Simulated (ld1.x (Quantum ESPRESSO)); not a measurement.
## Pseudopotential generation for tin (Sn): RRKJ, LDA (PZ), fully relativistic.

| Quantity | Value |
| --- | --- |
| Element | tin |
| Generator | ld1.x (Quantum ESPRESSO) 7.5 |
| Type | norm-conserving RRKJ (Kleinman–Bylander form) |
| Functional | LDA (PZ) |
| Relativity | fully relativistic |
| Frozen core | [Kr] |
| Valence charge | 14 |
| Reference configuration | 4d10 5s1.5 5p2.5 |
| Partial waves | 5s (bound): rc 0.80 bohr; 4d (bound): rc 1.60 bohr; 5p (bound): rc 2.40 bohr |
| Local potential | the p channel |
| Core correction | Bessel-smoothed model core inside 0.40 bohr |

Open shells are filled in proportion to 2j + 1 (rel_dist='average').

All-electron outer shells of the reference configuration (LDA (PZ), scalar-relativistic, ld1.x):

```json
{"shell": "4s", "level (eV)": "-134.43", "outermost node (bohr)": "0.40", "outermost maximum (bohr)": "0.74"}
{"shell": "4p", "level (eV)": "-90.33", "outermost node (bohr)": "0.41", "outermost maximum (bohr)": "0.79"}
{"shell": "4d", "level (eV)": "-26.64", "outermost node (bohr)": "0.39", "outermost maximum (bohr)": "0.88"}
{"shell": "5s", "level (eV)": "-11.26", "outermost node (bohr)": "0.98", "outermost maximum (bohr)": "1.99"}
{"shell": "5p", "level (eV)": "-4.19", "outermost node (bohr)": "1.09", "outermost maximum (bohr)": "2.52"}
```

Question: Does the generator finish with these settings?

Answer: No. ld1.x (Quantum ESPRESSO) 7.5 stopped with "compute_chi: n is too large": the Bessel-function wave could not be built (negative determinant in compute_phi), and the routine for χ then failed on it. The 5s radius of 0.80 bohr lies inside the outermost node of the all-electron wave at 0.98 bohr.

Run time: the calculation behind this lasted 0.73 s of wall time on one thread (processor not recorded).
